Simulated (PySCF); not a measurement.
# SiGe3H10

The system: SiGe3H10, a small molecule; neutral, singlet. The structure, one conformer, was relaxed in the gas phase by PBE0-D3(BJ)/def2-SVP. No frequency run checks that it is a minimum.

SMILES: [GeH3][SiH]([GeH3])[GeH3]

Coordinates in Å:
```
Si1     0.366   -0.291   -0.502
Ge2     1.083   -0.694    1.735
Ge3    -1.797   -1.232   -0.843
Ge4     0.314    2.055   -0.924
H5      1.326   -0.939   -1.454
H6      2.484   -0.102    1.979
H7      1.126   -2.204    2.037
H8      0.096   -0.029    2.714
H9     -2.806   -0.591    0.129
H10    -1.776   -2.752   -0.591
H11    -2.280   -0.977   -2.284
H12     1.707    2.677   -0.705
H13    -0.681    2.732    0.037
H14    -0.133    2.338   -2.371
```

Shieldings: GIAO PBE0/pcSseg-1. Shifts are against computed references at the same level: H TMS (σ 31.27 ppm), Si TMS (σ 352.0 ppm). Core levels by delta-SCF with SCAN, pcX-2 on the ionised atom and pcseg-1 elsewhere, spin-free X2C (2p3/2 is the spin-free 2p value less a third of a first-order spin-orbit splitting); from the vacuum level, for chosen atoms.

Q: Give the NMR and core-level values of the distinct atoms.

A: 
```tsv
atoms	bonded to	σ (ppm)	δ (ppm)	core level (eV)
Si1	3 Ge + 1 H	458.9	-107.0	2p3/2 106.12
Ge2 Ge3 Ge4	1 Si + 3 H	1652.5	-	-
H5	1 Si	27.81	3.46	-
H6 H7 H8	1 Ge	27.56	3.70	-
H9 H10 H11	1 Ge	27.56	3.70	-
H12 H13 H14	1 Ge	27.56	3.71	-
```

Values are those of this one static structure, with the three H of a rotating XH3 group averaged; atoms that internal rotation interchanges would show their mean in an NMR spectrum.

Q: By CAM-B3LYP/def2-SVPD (TDDFT singlets, Tamm-Dancoff triplets, ionisation by delta-SCF), where does absorption start, and what does vertical ionisation take?

A: The first singlet with intensity lies at 6.79 eV (f 0.091); what lies below it is dark. The lowest singlet lies at 6.68 eV (f 0.000), the strongest of the first 6 at 7.05 eV (f 0.195), the lowest triplet at 6.03 eV; vertical ionisation takes 10.91 eV.

Shieldings and excitations lack spin-orbit coupling, which matters at and next to atoms heavier than Zn.

The 3 runs behind this took 4.9 min in all, one thread each of AMD EPYC 7R43 64-Core on a shared host, launched as `OMP_NUM_THREADS=1 python cluster_run.py task.json out`.
